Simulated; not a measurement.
Consider the substitution at a C–I bond: `F/C=C(/F)I` + H–F → `FC=C(F)F` + HI.

Gas-phase electronic energies from the program, PBE0-D4/def2-TZVP geometries. CCSD(T)/CBS is the MP2 limit (def2-TZVPP, def2-QZVPP) plus CCSD(T) − MP2 in def2-TZVPP, frozen cores. This one scheme is used for every species. DFT in def2-TZVPP. def2 core potentials past Kr. For I outer-core shells are correlated without core-valence functions, which leaves a few kJ/mol of doubt a bond.

Question: Is it downhill or uphill in electronic energy at CCSD(T)/CBS, and by how much? (An estimate is asked.)

Answer: the program gave: Uphill: ΔE = +27.1 kJ/mol.

Question: What do these levels give: PBE-D4, ωB97X-V, ωB97M-V, BHLYP, MP2/def2-TZVPP, MP2/def2-QZVPP? (Best estimate.)

Answer: Computed: PBE-D4 15.4, ωB97X-V 5.5, ωB97M-V 8.6, BHLYP -2.1, MP2/def2-TZVPP 31.9, MP2/def2-QZVPP 37.7 kJ/mol.

Largest T1 diagnostic among the species: 0.013.

From PBE to PBE0 (25 % exact exchange), in def2-TZVPP and without D4, ΔE moves by −3.5 kJ/mol. Leaving LDA and LC-ωPBE aside and taking each functional with its dispersion term where it has one, the values, not all of them listed here, spread over 17.8 kJ/mol, from CAM-B3LYP-D4 to revPBE-D4. LDA lies −6.6 kJ/mol from PBE without D4. The D4 term adds +8.9 kJ/mol with B3LYP and +4.6 kJ/mol with PBE0; it sums over pairs of atoms, weighted by their polarisabilities, and B3LYP, whose exchange is more repulsive, gets the larger term.

B3LYP here is the variant with VWN-RPA as its local correlation; programs differ in this.

Wall times of runs on species here (2 to 6 atoms): revPBE-D4/def2-TZVPP single point (4 runs), 0.15 to 1.4 s each; B3LYP-D4/def2-TZVPP single point (4 runs), 0.25 to 3.5 s each; wB97M-V/def2-TZVPP single point (4 runs), 0.55 to 7.5 s each; PBE0-D4/def2-TZVP vibrational analysis (4 runs), 1.2 to 88 s each. They ran on 2 threads of Intel Xeon Platinum 8488C (where recorded). Some hosts were shared with other jobs. The program was a development build.
